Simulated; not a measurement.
`[CH3][Sn]([OH])([F])[Cl]` + `CN(C)[Si]Br` → `[OH][Sn]([F])([Cl])[Br]` + `C[Si]N(C)C`  (redistribution)

Program: an electronic-structure code. Geometries: PBE0-D4/def2-TZVP. ΔE: electronic, gas phase. CCSD(T)/CBS adds triple-zeta CCSD(T) − MP2 to the extrapolated MP2 energy (def2 sets, frozen cores). Functionals use def2-TZVPP. B3LYP here is the variant with VWN-RPA as its local correlation; programs differ in this. HSE06 is defined as in plane-wave codes. Elements past krypton have def2 core potentials. For Br, Sn outer-core shells are correlated without core-valence functions, which leaves a few kJ/mol of doubt a bond. Scalar relativity is left out up to krypton. Each species was taken in one conformer, which may not be the lowest.

`[CH3][Sn]([OH])([F])[Cl]`:

```xyz
9

C    -0.101   -1.512    0.094
Sn   -0.083    0.565   -0.252
O     0.974    1.510    1.071
F     0.716    0.965   -1.945
Cl   -2.162    1.571   -0.389
H    -1.026   -1.781    0.601
H    -0.034   -2.022   -0.866
H     0.757   -1.763    0.716
H     0.959    2.466    0.970
```

`CN(C)[Si]Br`:

```xyz
11

C     0.215   -0.704   -0.898
N    -0.276    0.164    0.147
C     0.779    0.606    1.042
Si   -1.839    0.754    0.514
Br   -3.113   -0.193   -1.131
H    -0.598   -1.018   -1.549
H     0.971   -0.187   -1.501
H     0.685   -1.595   -0.466
H     1.548    1.162    0.494
H     0.370    1.260    1.818
H     1.259   -0.249    1.531
```

`[OH][Sn]([F])([Cl])[Br]`:

Cartesian coordinates in Å:
```
O 0.483 0.854 1.268
Sn 0.072 -0.228 -0.276
F 0.228 0.863 -1.822
Cl 1.653 -1.859 -0.428
Br -2.207 -1.084 -0.250
H -0.229 1.454 1.509
```

`C[Si]N(C)C`:

Cartesian coordinates in Å:
```
C -0.398 -2.204 -0.600
Si -0.825 -1.091 0.890
N -0.097 0.396 0.426
C 0.644 0.732 -0.768
C -0.206 1.526 1.326
H -0.823 -1.823 -1.536
H 0.683 -2.310 -0.743
H -0.809 -3.203 -0.433
H 0.720 -0.123 -1.437
H 1.659 1.065 -0.516
H 0.157 1.552 -1.310
H 0.785 1.877 1.640
H -0.721 2.366 0.844
H -0.769 1.239 2.216
```

```tsv
level	ΔE (kcal/mol)	difference from CCSD(T)/CBS
LDA (SPW92)	16.1	1.0
PBE-D4	15.5	0.4
revPBE-D4	14.6	-0.5
BLYP-D4	15.3	0.2
r2SCAN-D4	14.9	-0.2
B97M-V	13.0	-2.1
PBE0-D4	15.1	0.0
B3LYP-D4	15.2	0.1
r2SCANh-D4	14.9	-0.2
r2SCAN0-D4	15.0	-0.1
HSE06-D4	15.1	0.0
BHLYP-D4	14.5	-0.6
ωB97X-V	14.5	-0.6
ωB97M-V	15.4	0.3
B2PLYP	15.7	0.6
PBE-QIDH	15.4	0.3
PBE	15.8	0.7
revPBE	15.8	0.7
BLYP	15.9	0.8
r2SCAN	15.0	-0.1
B3LYP	15.5	0.4
r2SCANh	15.0	-0.1
r2SCAN0	15.0	-0.1
HSE06	15.3	0.2
BHLYP	14.8	-0.3
LC-ωPBE	14.6	-0.5
RPA@PBE/def2-TZVPP	15.1	0.0
HF/def2-SVP	13.8	-1.3
MP2/def2-SVP	13.6	-1.5
CCSD/def2-SVP	12.9	-2.2
CCSD(T)/def2-SVP	12.9	-2.2
HF/def2-TZVPP	13.2	-1.9
MP2/def2-TZVPP	16.8	1.7
SCS-MP2/def2-TZVPP	16.0	0.9
CCSD(T)/def2-TZVPP	15.5	0.4
HF/def2-QZVPP	12.6	-2.5
MP2/def2-QZVPP	16.4	1.3
HF/CBS(def2)	12.5	-2.6
MP2/CBS(def2)	16.5	1.4
CCSD/CBS(def2)	14.8	-0.3
CCSD(T)/CBS	15.1	0
```

Largest T1 diagnostic among the species: 0.014.

From BLYP to BHLYP (50 % exact exchange), in def2-TZVPP and without D4, ΔE moves by −1.1 kcal/mol. At CCSD(T), def2-SVP lies −2.2 kcal/mol from the extrapolated value and def2-TZVPP +0.4 kcal/mol.

CCSD(T)/CBS has its own doubt, a few kJ/mol and more with outer-core shells, so smaller differences from it don't rank the levels.

Wall-clock times of runs on species here (6 to 14 atoms): BLYP-D4/def2-TZVPP single point (4 runs), 1.8 to 2.6 s each; LC-wPBE/def2-TZVPP single point, 2.9 s; r2SCAN-D4/def2-TZVPP single point (4 runs), 4.8 to 6 s each; CCSD(T)/def2-SVP single point (4 runs), 7.5 to 9.5 s each; MP2/def2-QZVPP single point (4 runs), 16 to 33 s each; CCSD(T)/def2-TZVPP single point (4 runs), 3.5 to 4.4 min each. They ran on 4 threads of Arm Neoverse V2. The hosts were shared, and the program was a development build.
